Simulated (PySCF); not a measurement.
Ranking problems on computed properties.

Species are written as SMILES; each is one conformer at its optimised geometry, gas phase (atoms past krypton carry core potentials, spin–orbit coupling is left out); the electronic structure was computed with PySCF and density fitting.

The conformers computed, where there is a choice (atom-mapped SMILES and torsion angles):
- `[CH3:1][CH2:2][CH2:3][AlH2-:4][AsH3+:5]`: C1–C2–C3–Al4 -61°, C2–C3–Al4–As5 83°
- `[CH2:1]=[C:2]([Cl:3])[S:4][CH3:5]`: C1–C2–S4–C5 -137°
- `[CH3:1][CH:2]([CH3:3])[AlH2-:4][AsH3+:5]`: C1–C2–Al4–As5 -64°
- `[F:1][BH:2][CH:3]1[CH2:4][CH2:5]1`: F1–B2–C3–C4 -146°
- `[CH2:1]=[CH:2][B:3]([CH3:4])[CH2:5][B:6]([Cl:7])[Cl:8]`: C1–C2–B3–C4 -1°, C2–B3–C5–B6 80°, B3–C5–B6–Cl7 83°
- `[O:1]=[N:2][c:3]1[cH:4][cH:5][cH:6][cH:7][cH:8]1`: O1–N2–C3–C4 180°
- `[O:1]=[CH:2][c:3]1[cH:4][cH:5][cH:6][n:7][cH:8]1`: O1–C2–C3–C4 -1°

(1) Rank by HOMO–LUMO gap, highest first (wB97X-D/def2-SVPD at PBE0-D3(BJ)/def2-SVP geometries).
A. `CC[CH2][AlH2-][AsH3+]`
B. `C=C(Cl)SC`
C. `FBC1CC1`
D. `[H][Sn]([H])([H])[NH]C`
E. `C[CH](C)[AlH2-][AsH3+]`

(2) By how much do the two ends of that ranking differ?

(3) Rank by smallest rotational constant, highest first (PBE0-D3(BJ)/def2-SVP).
A. `C=CB(C)CB(Cl)Cl`
B. `[NH3+][BH2-]Cl`
C. `[CH3][Ti]([CH3])([CH3])[CH3]`
D. `CC[CH2][AlH2-][AsH3+]`
E. `C[CH](C)[AlH2-][AsH3+]`

(4) By how much do the two ends of that ranking differ?

(5) Rank by static isotropic polarisability, lowest first (wB97X-D/def2-SVPD at PBE0-D3(BJ)/def2-SVP geometries).
A. `[H][Sn]([H])([H])[NH]C`
B. `S(C)C(=C)Cl`
C. `FBC1CC1`
D. `C[CH](C)[AlH2-][AsH3+]`

(6) Rank by HOMO energy, lowest first (wB97X-D/def2-SVPD at PBE0-D3(BJ)/def2-SVP geometries).
A. `C=C(Cl)SC`
B. `FBC1CC1`
C. `CC[CH2][AlH2-][AsH3+]`
D. `[H][Sn]([H])([H])[NH]C`

(7) Rank by electronic spatial extent ⟨r²⟩ about the centre of nuclear charge, lowest first (CAM-B3LYP/def2-SVPD at PBE0-D3(BJ)/def2-SVP geometries).
A. `O=CC1=CC=CN=C1`
B. `[NH3+][BH2-]Cl`
C. `[CH3][Ti]([CH3])([CH3])[CH3]`
D. `O=Nc1ccccc1`

(8) By how much do the two ends of that ranking differ?

(9) Rank by lowest triplet excitation (Tamm–Dancoff), highest first (TDA wB97X-D/def2-SVPD at PBE0-D3(BJ)/def2-SVP geometries).
A. `C[CH](C)[AlH2-][AsH3+]`
B. `CSC(=C)Cl`
C. `FBC1CC1`
D. `CC[CH2][AlH2-][AsH3+]`
E. `[H][Sn]([H])([H])[NH]C`

Answers

(1) C (12.02 eV), A (10.17 eV), D (9.87 eV), E (9.77 eV), B (9.63 eV).

(2) By 2.39 eV, between `FBC1CC1` and `C=C(Cl)SC`.

(3) B (4.611 GHz), C (2.619 GHz), E (1.072 GHz), D (0.926 GHz), A (0.682 GHz).

(4) By 3.929 GHz, between `[NH3+][BH2-]Cl` and `C=CB(C)CB(Cl)Cl`.

(5) C (48.4 au), A (64.0 au), B (73.3 au), D (103.3 au).

(6) B (-10.57 eV), C (-8.88 eV), A (-8.56 eV), D (-8.32 eV).

(7) B (294 bohr²), C (771 bohr²), D (890 bohr²), A (906 bohr²).

(8) By 612 bohr², between `O=Cc1cccnc1` and `[NH3+][BH2-]Cl`.

(9) C (6.17 eV), D (5.99 eV), A (5.66 eV), E (4.93 eV), B (3.80 eV).

Wall times: TDDFT wB97X-D/def2-SVPD (5 runs, 10 to 17 atoms), 20 s to 4.4 min each; PBE0-D3(BJ)/def2-SVP geometry optimisation (5 runs, 8 to 17 atoms), 5.1 s to 4.6 min each; TDDFT CAM-B3LYP/def2-SVPD (4 runs, 8 to 17 atoms), 15 s to 5 min each. They ran on one thread of various Arm Neoverse processors (where recorded). This isn't a like-for-like benchmark. Some hosts were shared with other jobs, which can slow a run.
